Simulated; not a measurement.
`FC(F)(F)O[SiH3]` + NH₃ → `NC(F)(F)O[SiH3]` + H–F  (substitution at a C–F bond)

Program: an electronic-structure code. Geometries: PBE0-D4/def2-TZVP. ΔE: electronic, gas phase. CCSD(T)/CBS is the MP2 limit (def2-TZVPP, def2-QZVPP) plus CCSD(T) − MP2 in def2-TZVPP, frozen cores. This one scheme is used for every species. DFT in def2-TZVPP. Each species was taken in one conformer, which may not be the lowest.

```tsv
level	ΔE (kcal/mol)
r2SCAN-D4	0.3
PBE0-D4	-1.0
B2PLYP	-0.5
PBE	-0.2
HF/def2-TZVPP	2.5
CCSD/def2-TZVPP	-0.9
HF/def2-QZVPP	2.7
MP2/def2-QZVPP	-3.1
```

Question: What does CCSD(T)/CBS give? (Estimate.)

Answer: The calculation gave: -2.3 kcal/mol. The listed levels differ from it by 2.6, 1.3, 1.8, 2.1, 4.8, 1.4, 5.0, -0.8 kcal/mol.

Largest T1 diagnostic among the species: 0.012.

The D4 term adds −1.3 kcal/mol with B3LYP and −0.7 kcal/mol with PBE0; it sums over pairs of atoms, weighted by their polarisabilities, and B3LYP, whose exchange is more repulsive, gets the larger term. In def2-TZVPP, CCSD(T) changes the Hartree–Fock value by −3.8 kcal/mol (the triples alone add −0.4 kcal/mol) and MP2 changes it by −5.1 kcal/mol.

B3LYP here is the variant with VWN-RPA as its local correlation; programs differ in this.

CCSD(T)/CBS has its own doubt, a few kJ/mol and more with outer-core shells, so smaller differences from it don't rank the levels.

Wall-clock times of runs on species here (2 to 11 atoms): PBE0-D4/def2-TZVPP single point (4 runs), 0.15 to 3.1 s each; CCSD(T)/def2-TZVPP single point (4 runs), 0.25 s to 3.4 min each. They ran on 2 to 4 threads of various AMD EPYC and Arm Neoverse processors (where recorded). Some hosts were shared with other jobs. The program was a development build.
